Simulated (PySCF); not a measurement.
C6H4Cl, SMILES c1c(Cl)c[c]cc1, multiplicity 2.

The structure is a stationary point at B3LYP-D3(BJ)/def2-SVP. The isomer is the one that the SMILES or the coordinates give; other isomers of the formula were not compared.

Two levels are set side by side: PBE/def2-TZVP (PySCF) and PBE0/def2-TZVP (PySCF). Same geometry, gas phase. Differences are taken from unrounded values.

```
quantity                     PBE0   PBE  PBE minus PBE0
---------------------------  ----  ----  --------------
α-spin orbital gap (eV)      6.49  4.19           -2.30
β-spin orbital gap (eV)      4.93  2.66           -2.27
dipole moment (D)            1.45  1.35           -0.10
mean polarisability (bohr³)  77.4  79.7             2.3
```

Rough cost on one machine, each run with all the roots and properties that it gave: PBE0 against PBE within a factor of 2.
